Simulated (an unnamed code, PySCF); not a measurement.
Energy difference 2 R1 → P1 + P2, each structure at its B3LYP-D3(BJ)/def2-TZVP stationary point, reached from a drawn start (curvature not checked).
P1, I4Ti (SMILES [I][Ti]([I])([I])[I]) (charge 0, multiplicity 1):
```tsv
atom	x (Å)	y (Å)	z (Å)
Ti	0.0001	-0.0001	0.0001
I	1.4756	1.4569	1.4749
I	1.4628	-1.4748	-1.4699
I	-1.4574	1.4819	-1.4676
I	-1.4811	-1.4639	1.4626
```
R1, I3Ti (SMILES [I][Ti]([I])[I]) (charge 0, multiplicity 2):
```xyz
4

Ti     0.0001     0.0000    -0.0010
I      2.5648    -0.0098    -0.0088
I     -1.2738     2.2259    -0.0016
I     -1.2909    -2.2161     0.0113
```
P2, I2Ti (SMILES [I][Ti][I]) (charge 0, multiplicity 3, Z-matrix in Å and degrees):
```
Ti
I 1 2.6140
I 1 2.6140 2 179.84
```

P less R. No zero-point or thermal terms; singlets are restricted closed shells; open shells are unrestricted; no spin–orbit coupling. The spin states of the d-block species are the ones drawn and need not be the lowest.

Cores are frozen in the correlated methods. In cc and def2 sets filled d and f shells under p-block atoms count as core.

Codes used: the unnamed code with Gaussian orbitals; PySCF for the D3/D4 terms. No computed number here is a measurement. Elements past Kr take the def2 small-core potentials, without spin–orbit coupling.

```tsv
level	reaction energy (kcal/mol)
HF/def2-QZVPP	33.66
PBE/def2-TZVPP	9.72
BLYP/def2-TZVPP	11.69
PBE0/def2-TZVPP	12.49
CAM-B3LYP-D3(BJ)/def2-TZVPP	13.94
B2PLYP/def2-TZVPP	2.60
MP2/def2-SVP	?
SCS-MP2/def2-SVP	?
CCSD(T)/def2-TZVPP	?
```

Q: Fill in the missing entries.

A: 
- MP2/def2-SVP, reaction energy (kcal/mol): -14.21
- SCS-MP2/def2-SVP, reaction energy (kcal/mol): -7.37
- CCSD(T)/def2-TZVPP, reaction energy (kcal/mol): 8.59
